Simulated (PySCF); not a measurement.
# TDDFT excited states: C7H9Cl3Zr

Compound: Zr(C5H4Et)Cl3, C7H9Cl3Zr (singlet state).
SMILES: `CC[c-]12->[Zr+]345([Cl])([Cl])([Cl])<-[cH]([cH]->3[cH]->41)[cH]->52`

The calculation used PySCF 2.14.0, density-fitted response routines, TDDFT B3LYP/def2-SVPD, vertical, gas phase, core orbitals frozen in the response, def2 core potentials past Kr. Isolated species at its PBE0-D3(BJ)/def2-SVP geometry, gas phase. Spin–orbit coupling is left out.

Q: List the vertical singlet excitations with oscillator strengths and describe the spectrum.

A: 

| state | E (eV) | ν̃ (cm⁻¹) | f | \|μ\| (D) | main configurations (H = HOMO, L = LUMO) |
| --- | --- | --- | --- | --- | --- |
| S1 | 4.24 | 34220 | 0.0014 | 0.29 | H→L (71%), H-1→L+1 (19%), H→L+1 (8%) |
| S2 | 4.33 | 34890 | 0.028 | 1.31 | H→L+1 (76%), H-1→L (11%), H→L (11%) |
| S3 | 4.46 | 35940 | 0.0098 | 0.76 | H-1→L+1 (38%), H-1→L (38%), H→L+1 (10%) |
| S4 | 4.47 | 36080 | 0.0087 | 0.71 | H-1→L (40%), H-1→L+1 (38%), H→L+2 (12%) |
| S5 | 4.60 | 37070 | 0.034 | 1.39 | H→L+2 (85%) |
| S6 | 4.75 | 38300 | 0.018 | 0.99 | H-1→L+2 (95%) |
| S7 | 5.44 | 43900 | 0.024 | 1.09 | H-2→L (82%) |
| S8 | 5.45 | 43930 | 0.021 | 1.02 | H-2→L+1 (81%) |
| S9 | 5.61 | 45240 | 0.0004 | 0.14 | H-2→L+2 (71%), H-3→L (18%) |
| S10 | 5.64 | 45460 | 0.0019 | 0.30 | H-3→L (47%), H-2→L+2 (27%), H-4→L+1 (17%) |

Triplets, Tamm–Dancoff:

```tsv
state	E (eV)	λ (nm)	main configurations (H = HOMO, L = LUMO)
T1	3.95	313.7	H→L (78%), H→L+1 (19%)
T2	3.96	312.9	H→L+1 (77%), H→L (19%)
T3	4.14	299.4	H-1→L (74%), H-1→L+1 (20%)
T4	4.17	297.4	H-1→L+1 (76%), H-1→L (20%)
```

The lowest singlet comes at 292 nm (409 kJ/mol) in the ultraviolet; it is very weak; its leading configuration is HOMO→LUMO (71%). The most intense listed level is S5 at 4.60 eV (270 nm, f = 0.034), 0.35 eV above S1. S7/S8 lie within about 0.01 eV of each other. For S1 the Löwdin share of zirconium is at most 14% in HOMO and 57% in LUMO (ligand-to-metal charge transfer by this measure); for S5 the Löwdin share of zirconium is at most 14% in HOMO and 69% in LUMO+2 (ligand-to-metal charge transfer by this measure). Of the 10 states listed, 5 reach f = 0.01 and 1 stays under 0.0005. Orbital energies (eV): HOMO-3 -8.95, HOMO-2 -8.63, HOMO-1 -7.70, HOMO -7.54, LUMO -2.25, LUMO+1 -2.24, LUMO+2 -1.88. Weighted by f, the mean energy of these states is 4.82 eV. The window holds the lowest 10 singlets.

Timing: the TDDFT B3LYP/def2-SVPD run behind this (20 atoms in its input) took 2.3 min of wall time on one thread of Arm Neoverse V2, with a peak memory of 1.6 GiB. The host was shared with other jobs.
